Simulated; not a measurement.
A set of 12 reactions (ligand exchange), with CCSD(T)/CBS values in kJ/mol:

```
                                                        reaction      ΔE
              `CN[SiH2][AlH2]` + HBr → `[AlH2][Br]` + `CN[SiH3]`  -181.7
                     `C[SiH2]C(O)F` + H₂S → `OC(F)[SiH2]S` + CH₄   -68.3
 `[OH][Ti]([F])([F])[Br]` + HCl → `[F][Ti]([F])([Cl])[Br]` + H₂O   -19.4
                 `[SH][SnH2][Cl]` + H₂S → `[SH][SnH2][SH]` + HCl    30.8
`C[SiH2][CH2][AlH][SH]` + `NCF` → `FC[NH][AlH][SH]` + `C[SiH2]C`   -70.3
                    `[CH3][Cd][SH]` + HCl → `[SH][Cd][Cl]` + CH₄  -143.4
            `F[Si](F)(F)[AlH2]` + HI → `F[Si](F)(F)I` + `[AlH3]`   -75.6
                             `COB(O)OC` + H–F → `COB(F)OC` + H₂O   -16.1
`[F][Zr]([Cl])([Cl])[Cl]` + H–F → `[F][Zr]([F])([Cl])[Cl]` + HCl   -12.1
                         `CB(N)[TeH]` + CH₃SH → `CSB(C)N` + H₂Te   -11.5
     `[BH2][Zn][SiH3]` + `[SiH3]S` → `[BH2][Zn][S][SiH3]` + SiH₄  -103.3
                 `CB[Te][AlH2]` + HCl → `[AlH2][Cl]` + `CB[TeH]`   -58.5
```

Gas-phase electronic energies from the program, PBE0-D4/def2-TZVP geometries. CBS: MP2 limit from def2 TZ/QZ plus the TZ coupled-cluster correction, frozen cores. This one scheme is used for every species. DFT in def2-TZVPP. B3LYP here is the variant with VWN-RPA as its local correlation; programs differ in this. Elements past krypton have def2 core potentials. For Br, Cd, I, Sn, Te, Ti, Zr outer-core shells are correlated without core-valence functions, which leaves a few kJ/mol of doubt a bond. Scalar relativity is left out up to krypton. One conformer a species, not always the lowest.

Task: Give the mean, mean absolute and largest difference (level minus CCSD(T)/CBS, kJ/mol) for: r2SCAN-D4, PBE0-D4, B3LYP-D4, ωB97M-V, B2PLYP, r2SCAN, PBE0, B3LYP, HF/def2-TZVPP, SCS-MP2/def2-TZVPP, CCSD/def2-TZVPP, CCSD(T)/def2-TZVPP, MP2/def2-QZVPP, CCSD/CBS(def2). (Estimate.)

Result: The calculation gave: 
| level | mean | mean absolute | largest |
| --- | --- | --- | --- |
| r2SCAN-D4 | -2.3 | 3.4 | -9.6 |
| PBE0-D4 | 2.2 | 4.8 | 13.0 |
| B3LYP-D4 | -0.4 | 4.3 | -8.9 |
| ωB97M-V | -1.3 | 4.2 | -10.9 |
| B2PLYP | -1.8 | 4.0 | -9.2 |
| r2SCAN | -2.5 | 3.6 | -10.3 |
| PBE0 | 1.8 | 4.4 | 12.4 |
| B3LYP | -1.0 | 6.8 | -14.2 |
| HF/def2-TZVPP | -6.4 | 12.4 | -35.4 |
| SCS-MP2/def2-TZVPP | -1.1 | 3.5 | 8.6 |
| CCSD/def2-TZVPP | 1.3 | 4.4 | 10.9 |
| CCSD(T)/def2-TZVPP | 1.6 | 3.6 | 10.0 |
| MP2/def2-QZVPP | -2.0 | 5.4 | -12.2 |
| CCSD/CBS(def2) | -0.3 | 2.4 | 5.7 |

The largest T1 diagnostic in the set is 0.022, for `[F][Ti]([F])([Cl])[Br]` (customary mark 0.02).

CCSD(T)/CBS is a level of theory with its own doubt, and the functionals carry their triple-zeta basis error, so these figures describe this set and don't rank the functionals.

Wall-clock times of runs on species here (2 to 14 atoms): PBE0-D4/def2-TZVPP single point (40 runs), 0.15 to 5.5 s each; r2SCAN-D4/def2-TZVPP single point (40 runs), 0.45 to 8 s each; B97M-V/def2-TZVPP single point (33 runs), 0.45 to 11 s each; wB97M-V/def2-TZVPP single point (40 runs), 0.55 to 20 s each; PBE0-D4/def2-TZVP relaxation (40 runs), 0.6 s to 2 min each; PBE0-D4/def2-TZVP vibrational analysis (33 runs), 0.8 s to 3.6 min each. They ran on 2 to 4 threads of various AMD EPYC, Arm Neoverse and Intel Xeon processors (where recorded). Some hosts were shared with other jobs. The program was a development build.
